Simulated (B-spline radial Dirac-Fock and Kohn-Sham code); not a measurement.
**Am: input and output of one calculation**

ΔSCF core binding energies without Breit or QED terms, calculated with a radial finite-basis atomic code. Keys: rel is the Hamiltonian (dirac, or spin-free x2c and nr, where L3 and M5 stand for the whole 2p and 3d shells), method is hf or an exchange,correlation pair (spin-unpolarised, also for the hole states), nuc the nuclear model, radius_factor scales its radius, rmax is the box in bohr, h the logarithmic mesh step, order the B-spline order, points the quadrature points per cell, c_factor scales the speed of light, and damp, ndamp, maxit and tol steer the iteration. The run stops when the commutator error falls below 10·tol·max(1, Z/10), or the numerical noise floor, and the energy has settled to about 1e-8 Ha; the virial ratio is −V/T.

Input (task.json):

```json
{"items": [{"Z": 95, "q": 0, "cfg": [[1, 0, 2], [2, 0, 2], [2, 1, 6], [3, 0, 2], [3, 1, 6], [3, 2, 10], [4, 0, 2], [4, 1, 6], [4, 2, 10], [4, 3, 14], [5, 0, 2], [5, 1, 6], [5, 2, 10], [5, 3, 7], [6, 0, 2], [6, 1, 6], [7, 0, 2]], "A": 243, "rrms": 5.9048, "do": "settings", "holes": ["K", "L3", "M5"],
  "settings": [{"rel": "dirac", "method": "hf", "nuc": "fermi", "radius_factor": 1.0, "rmax": 45.0, "h": 0.3, "order": 8, "points": 10, "c_factor": 5.0, "maxit": 60, "damp": 0.5, "ndamp": 3, "tol": 1e-08}]}]}
```

Command: `python xray2_run.py task.json out`

Ground-state iterations:

```
iter   energy (Ha)        error
   1   -27754.65519478  4.46e+00
   2   -27765.48425277  7.91e-01
   3   -27778.90025791  2.13e-01
   4   -27779.78989155  7.27e-02
   5   -27779.94338130  1.36e-02
   6   -27779.95487209  8.87e-03
   7   -27779.95680918  2.95e-03
   8   -27779.95730507  1.48e-03
   9   -27779.95741563  1.92e-04
  10   -27779.95741895  4.18e-05
  11   -27779.95741913  6.73e-06
  12   -27779.95741914  1.31e-06
  13   -27779.95741914  1.88e-07
```

The ground state converged in 13 iterations, with total energy -27779.95742 Ha, virial ratio 1.99391 and highest orbital energy -4.42 eV. ΔSCF binding energies: K (1s) 108520.9 eV, L3 (2p3/2) 18377.7 eV, M5 (3d5/2) 4013.6 eV.
